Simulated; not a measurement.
Reaction (formal exchange of groups at the Sn–Cl bond): `[CH3][Sn]([CH3])([Cl])[Cl]` + CH₄ → `[CH3][Sn]([CH3])([CH3])[Cl]` + HCl

Gas-phase electronic energies from the program, PBE0-D4/def2-TZVP geometries. CCSD(T)/CBS is the MP2 limit (def2-TZVPP, def2-QZVPP) plus CCSD(T) − MP2 in def2-TZVPP, frozen cores. This one scheme is used for every species. DFT in def2-TZVPP. B3LYP here is the variant with VWN-RPA as its local correlation; programs differ in this. def2 core potentials past Kr. For Sn outer-core shells are correlated without core-valence functions, which leaves a few kJ/mol of doubt a bond.

```
             level  ΔE (kJ/mol)  difference from CCSD(T)/CBS
           BLYP-D4        126.4                          8.6
          BHLYP-D4        130.9                         13.1
      CAM-B3LYP-D4        124.3                          6.5
           ωB97M-V        121.5                          3.7
            B2PLYP        124.5                          6.7
             B3LYP        127.8                         10.0
         CAM-B3LYP        124.8                          7.0
  CCSD(T)/def2-SVP        123.5                          5.7
SCS-MP2/def2-TZVPP        117.4                         -0.4
     HF/def2-QZVPP        138.3                         20.5
       CCSD(T)/CBS        117.8                            0
```

Largest T1 diagnostic among the species: 0.010.

At CCSD(T), def2-SVP lies +5.7 kJ/mol from the extrapolated value and def2-TZVPP −4.9 kJ/mol. In def2-TZVPP, CCSD(T) changes the Hartree–Fock value by −24.5 kJ/mol (the triples alone add −1.0 kJ/mol) and MP2 changes it by −22.0 kJ/mol.

CCSD(T)/CBS has its own doubt, a few kJ/mol and more with outer-core shells, so smaller differences from it don't rank the levels.

Wall times of runs on species here (2 to 14 atoms): BLYP-D4/def2-TZVPP single point (4 runs), 0.2 to 9 s each on 2 threads, plus one NVIDIA H100 GPU for 2 of the runs; PBE0-D4/def2-TZVP vibrational analysis (4 runs), 1.5 s to 2.7 min each on 2 threads, plus one NVIDIA H100 GPU for 2 of the runs. The processor was AMD EPYC 7R13 (where recorded). Some hosts and some GPUs were shared, and the program was a development build.
